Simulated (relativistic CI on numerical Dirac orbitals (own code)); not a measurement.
## Calculated levels, U⁶⁵⁺

Calculated at this level of theory: Dirac-Coulomb-Breit CI, orbitals from a KLI potential per configuration, QED by a radiative potential, unscaled Slater integrals (own radial code, finite nucleus).

CI space (outside the closed core [Ne]): 3s²3p⁶3d⁹, 3s²3p⁵3d¹⁰, 3s3p⁶3d¹⁰, 3s²3p⁶3d⁸4s, 3s²3p⁶3d⁸4p, 3s²3p⁴3d¹⁰4s, 3s²3p⁶3d⁸4d, 3s²3p⁵3d⁹4s, 3s²3p⁴3d¹⁰4p, 3s²3p⁶3d⁸4f, 3s²3p⁴3d¹⁰4d, 3s²3p⁵3d⁹4p, 3s3p⁵3d¹⁰4s, 3s²3p⁶3d⁷4s², 3s²3p⁵3d⁹4d, 3s3p⁵3d¹⁰4p. Levels of other configurations are missing.

The lowest level is 3s²3p⁶3d⁹ ²D5/2, with 100 % of that term; Hund's rules for 3s²3p⁶3d⁹ give ²D with J = 5/2, in agreement.

```tsv
No.	Configuration	Term	J	E (eV)	%	Landé g
1	3s²3p⁶3d⁹	²D	5/2	0.00	100	1.182
2	3s²3p⁶3d⁹	²D	3/2	189.69	100	0.780
3	3s²3p⁵3d¹⁰	²P°	3/2	706.28	100	1.314
4	3s²3p⁵3d¹⁰	²P°	1/2	1637.54	100	0.637
5	3s3p⁶3d¹⁰	²S	1/2	1983.36	100	1.973
6	3d⁸(3F)4s	⁴F	9/2	2747.02	84	1.280
7	3d⁸(3F)4s	²F	7/2	2751.27	61	1.102
8	3d⁸(1D)4s	²D	5/2	2760.43	48	1.339
9	3d⁸(1D)4s	²D	3/2	2762.63	49	1.004
10	3d⁸(1S)4s	²S	1/2	2789.14	55	2.004
11	3d⁸(3F)4p	⁴D°	7/2	2889.44	46	1.254
12	3d⁸(3F)4p	²G°	9/2	2891.31	41	1.131
13	3d⁸(1D)4p	²P°	3/2	2902.27	30	1.272
14	3d⁸(1D)4p	²F°	5/2	2903.27	39	1.071
15	3d⁸(1S)4p	²P°	1/2	2930.64	65	0.653
16	3d⁸(3F)4s	⁴F	7/2	2936.04	76	1.196
17	3d⁸(3F)4s	⁴F	5/2	2937.28	63	0.954
18	3d⁸(3P)4s	⁴P	5/2	2949.15	49	1.290
19	3d⁸(3P)4s	⁴P	3/2	2950.33	29	1.087
20	3d⁸(1G)4s	²G	9/2	2954.95	84	1.128
21	3d⁸(1G)4s	²G	7/2	2956.10	83	0.914
22	3d⁸(3P)4s	⁴P	3/2	2956.62	62	1.538
23	3d⁸(3P)4s	²P	1/2	2959.42	67	1.315
24	3d⁸(3F)4p	⁴G°	7/2	3078.28	55	1.002
25	3d⁸(3F)4p	⁴F°	5/2	3079.47	39	1.103
26	3s²3p⁶3d⁸4p	²D°	3/2	3091.05	25	1.181
27	3d⁸(3P)4p	²D°	5/2	3093.02	28	1.067
28	3d⁸(1G)4p	²H°	9/2	3096.53	63	0.978
29	3d⁸(3P)4p	⁴P°	1/2	3096.97	52	1.777
30	3d⁸(1G)4p	²F°	7/2	3099.97	53	1.071
```

Energies count from the lowest computed level; ° marks odd parity. Percentages are summed over parent terms; the parents shown are those of the largest component, closed shells are left out there.

The mean weight of the leading LS term, summed over parents, in these 30 levels is 62 %, and that of the leading jj configuration (from the same eigenvectors) 100 %, so the LS labels are nominal.

At this charge energies of transitions that change n are usually good to better than 1 %, and those within a shell (Δn = 0) to a few per cent.

LS names give the leading component of a level, which can be under half, so a name can repeat, a term be missing and a line seem to break the LS rules.

The calculation behind this took 0.84 s (wall time) on one thread (processor not recorded).
